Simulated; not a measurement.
The hassium ion Hs2+, configuration [Rn] 5f13 6d6 7s1 (not the ground configuration).

Method: scalar-relativistic Kohn-Sham, PBEsol, spin-polarised, spherical densities, finite nucleus; open shells are filled with parallel spins first (spin-orbit coupling, left out, can overturn this in heavy ions); Fermi nuclear charge, rms radius 5.97 fm (estimated from 0.836 A^(1/3) + 0.57 fm); computed with a radial shooting solver on a logarithmic mesh with Libxc functionals.

Energy parts (hartree):
| part | energy |
|---|---|
| total | -42513.1839 |
| kinetic | 54592.3059 |
| electron-nucleus | -111711.1600 |
| Hartree | 15231.6841 |
| exchange-correlation | -626.0139 |

Orbitals (lengths in bohr, moments of r in powers of bohr; <r^-3> diverges for s and p1/2; r(max) is where P^2 peaks; r(90%) holds 90 % of the orbital's charge):
[
 {"orbital": "1s up", "occ.": "1", "eigenvalue (hartree)": "-6397.984", "<r^4>": "7.850e-08", "r(90%)": "0.0199", "<r^-3>": "-", "r(max)": "0.005806"},
 {"orbital": "1s down", "occ.": "1", "eigenvalue (hartree)": "-6397.984", "<r^4>": "7.850e-08", "r(90%)": "0.0199", "<r^-3>": "-", "r(max)": "0.005806"},
 {"orbital": "2s up", "occ.": "1", "eigenvalue (hartree)": "-1280.121", "<r^4>": "9.802e-06", "r(90%)": "0.0696", "<r^-3>": "-", "r(max)": "0.03684"},
 {"orbital": "2s down", "occ.": "1", "eigenvalue (hartree)": "-1280.116", "<r^4>": "9.802e-06", "r(90%)": "0.0696", "<r^-3>": "-", "r(max)": "0.03684"},
 {"orbital": "2p up", "occ.": "3", "eigenvalue (hartree)": "-986.8021", "<r^4>": "0.00001108", "r(90%)": "0.0717", "<r^-3>": "97400", "r(max)": "0.03347"},
 {"orbital": "2p down", "occ.": "3", "eigenvalue (hartree)": "-986.7970", "<r^4>": "0.00001108", "r(90%)": "0.0717", "<r^-3>": "97400", "r(max)": "0.03347"},
 {"orbital": "3s up", "occ.": "1", "eigenvalue (hartree)": "-340.1167", "<r^4>": "0.0003469", "r(90%)": "0.169", "<r^-3>": "-", "r(max)": "0.1060"},
 {"orbital": "3s down", "occ.": "1", "eigenvalue (hartree)": "-340.1061", "<r^4>": "0.0003469", "r(90%)": "0.169", "<r^-3>": "-", "r(max)": "0.1060"},
 {"orbital": "3p up", "occ.": "3", "eigenvalue (hartree)": "-261.3981", "<r^4>": "0.0004875", "r(90%)": "0.185", "<r^-3>": "25220", "r(max)": "0.1133"},
 {"orbital": "3p down", "occ.": "3", "eigenvalue (hartree)": "-261.3866", "<r^4>": "0.0004875", "r(90%)": "0.185", "<r^-3>": "25220", "r(max)": "0.1133"},
 {"orbital": "3d up", "occ.": "5", "eigenvalue (hartree)": "-209.7336", "<r^4>": "0.0003891", "r(90%)": "0.175", "<r^-3>": "2337", "r(max)": "0.09360"},
 {"orbital": "3d down", "occ.": "5", "eigenvalue (hartree)": "-209.7225", "<r^4>": "0.0003891", "r(90%)": "0.175", "<r^-3>": "2337", "r(max)": "0.09360"},
 {"orbital": "4s up", "occ.": "1", "eigenvalue (hartree)": "-95.62953", "<r^4>": "0.006536", "r(90%)": "0.350", "<r^-3>": "-", "r(max)": "0.2348"},
 {"orbital": "4s down", "occ.": "1", "eigenvalue (hartree)": "-95.61949", "<r^4>": "0.006536", "r(90%)": "0.350", "<r^-3>": "-", "r(max)": "0.2348"},
 {"orbital": "4p up", "occ.": "3", "eigenvalue (hartree)": "-70.10869", "<r^4>": "0.01019", "r(90%)": "0.392", "<r^-3>": "7198", "r(max)": "0.2598"},
 {"orbital": "4p down", "occ.": "3", "eigenvalue (hartree)": "-70.09971", "<r^4>": "0.01019", "r(90%)": "0.392", "<r^-3>": "7198", "r(max)": "0.2598"},
 {"orbital": "4d up", "occ.": "5", "eigenvalue (hartree)": "-50.43339", "<r^4>": "0.01241", "r(90%)": "0.413", "<r^-3>": "625.5", "r(max)": "0.2624"},
 {"orbital": "4d down", "occ.": "5", "eigenvalue (hartree)": "-50.42310", "<r^4>": "0.01241", "r(90%)": "0.413", "<r^-3>": "625.5", "r(max)": "0.2624"},
 {"orbital": "4f up", "occ.": "7", "eigenvalue (hartree)": "-31.60430", "<r^4>": "0.01162", "r(90%)": "0.408", "<r^-3>": "146.4", "r(max)": "0.2219"},
 {"orbital": "4f down", "occ.": "7", "eigenvalue (hartree)": "-31.59145", "<r^4>": "0.01161", "r(90%)": "0.408", "<r^-3>": "146.4", "r(max)": "0.2219"},
 {"orbital": "5s up", "occ.": "1", "eigenvalue (hartree)": "-24.46454", "<r^4>": "0.09764", "r(90%)": "0.685", "<r^-3>": "-", "r(max)": "0.4705"},
 {"orbital": "5s down", "occ.": "1", "eigenvalue (hartree)": "-24.43206", "<r^4>": "0.09757", "r(90%)": "0.685", "<r^-3>": "-", "r(max)": "0.4704"},
 {"orbital": "5p up", "occ.": "3", "eigenvalue (hartree)": "-16.05280", "<r^4>": "0.1736", "r(90%)": "0.792", "<r^-3>": "1999", "r(max)": "0.5344"},
 {"orbital": "5p down", "occ.": "3", "eigenvalue (hartree)": "-16.01636", "<r^4>": "0.1735", "r(90%)": "0.792", "<r^-3>": "2000", "r(max)": "0.5343"},
 {"orbital": "5d up", "occ.": "5", "eigenvalue (hartree)": "-9.01098", "<r^4>": "0.3071", "r(90%)": "0.916", "<r^-3>": "151.2", "r(max)": "0.5896"},
 {"orbital": "5d down", "occ.": "5", "eigenvalue (hartree)": "-8.97224", "<r^4>": "0.3061", "r(90%)": "0.915", "<r^-3>": "151.3", "r(max)": "0.5896"},
 {"orbital": "5f up", "occ.": "7", "eigenvalue (hartree)": "-2.53507", "<r^4>": "0.9312", "r(90%)": "1.20", "<r^-3>": "24.02", "r(max)": "0.6663"},
 {"orbital": "5f down", "occ.": "6", "eigenvalue (hartree)": "-2.48776", "<r^4>": "0.9036", "r(90%)": "1.20", "<r^-3>": "24.18", "r(max)": "0.6659"},
 {"orbital": "6s up", "occ.": "1", "eigenvalue (hartree)": "-4.74659", "<r^4>": "1.874", "r(90%)": "1.43", "<r^-3>": "-", "r(max)": "0.9483"},
 {"orbital": "6s down", "occ.": "1", "eigenvalue (hartree)": "-4.68597", "<r^4>": "1.838", "r(90%)": "1.43", "<r^-3>": "-", "r(max)": "0.9467"},
 {"orbital": "6p up", "occ.": "3", "eigenvalue (hartree)": "-2.58590", "<r^4>": "4.793", "r(90%)": "1.82", "<r^-3>": "368.9", "r(max)": "1.150"},
 {"orbital": "6p down", "occ.": "3", "eigenvalue (hartree)": "-2.49784", "<r^4>": "4.642", "r(90%)": "1.80", "<r^-3>": "378.0", "r(max)": "1.145"},
 {"orbital": "6d up", "occ.": "5", "eigenvalue (hartree)": "-0.94227", "<r^4>": "23.25", "r(90%)": "2.71", "<r^-3>": "15.71", "r(max)": "1.528"},
 {"orbital": "6d down", "occ.": "1", "eigenvalue (hartree)": "-0.82601", "<r^4>": "24.84", "r(90%)": "2.75", "<r^-3>": "16.03", "r(max)": "1.511"},
 {"orbital": "7s up", "occ.": "1", "eigenvalue (hartree)": "-0.93846", "<r^4>": "61.00", "r(90%)": "3.44", "<r^-3>": "-", "r(max)": "2.182"},
 {"orbital": "7s down", "occ.": "0", "eigenvalue (hartree)": "-0.82760", "<r^4>": "69.99", "r(90%)": "3.57", "<r^-3>": "-", "r(max)": "2.204"}
]

The highest occupied level is 6d down at -22.477 eV. The configuration is held as typed, so some empty levels lie below it. Summed over all electrons, <r^2> = 62.12 bohr^2, which gives a Langevin (diamagnetic) susceptibility term of -49.2 x 10^-6 cm^3/mol. The density falls to 0.001 e/bohr^3 at r = 3.92 bohr. The electron density at the nucleus is 2.816e+07 e/bohr^3 (large components only). The spin density at the nucleus is 1266 e/bohr^3 (1s 3, 2s -10, 3s -11, 4s 16, 5s -32, 6s -98, 7s 1398).

Cost: the run behind this took 0.35 s on one thread (processor not recorded).
